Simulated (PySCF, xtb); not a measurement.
1-chloro-1-fluoroethene (C2H2ClF), SMILES C=C(F)Cl. Atoms are numbered in the order given.

```xyz
6

C      1.0662    -1.2726     0.0000
C      0.0143    -0.4565     0.0000
F     -1.2414    -0.8904     0.0000
Cl     0.1004     1.2712     0.0000
H      2.0777    -0.8716     0.0000
H      0.9048    -2.3511     0.0000
```
Charge 0, spin multiplicity 1.

Geometry: TPSSh-D3(BJ)/def2-SVP.

Level of theory: PySCF with IEF-PCM-M06-2X/def2-SVP.

The values are the electrostatic part of the solvation free energy, E(continuum) − E(gas) at the gas-phase geometry, in a cavity of scaled van der Waals radii (PySCF's table); cavitation and dispersion terms are not included. In vacuum the orbital gap is 9.85 eV. The dipole moment in vacuum is 1.32 D.

Computed values in water (ε = 78.36), dimethylsulfoxide (ε = 46.83), dichloromethane (ε = 8.93):
```json
[
 {"solvent": "water", "ε": "78.36", "ΔG(elec) (kcal/mol)": "-1.6", "dipole (D)": "1.70", "gap (eV)": "9.88"},
 {"solvent": "dimethylsulfoxide", "ε": "46.83", "ΔG(elec) (kcal/mol)": "-1.6", "dipole (D)": "1.70", "gap (eV)": "9.88"},
 {"solvent": "dichloromethane", "ε": "8.93", "ΔG(elec) (kcal/mol)": "-1.4", "dipole (D)": "1.64", "gap (eV)": "9.87"}
]
```

For comparison, GFN2-xTB/ALPB(water) (xtb, at the GFN2-xTB geometry, all terms of that model) gives -1.7 kcal/mol.
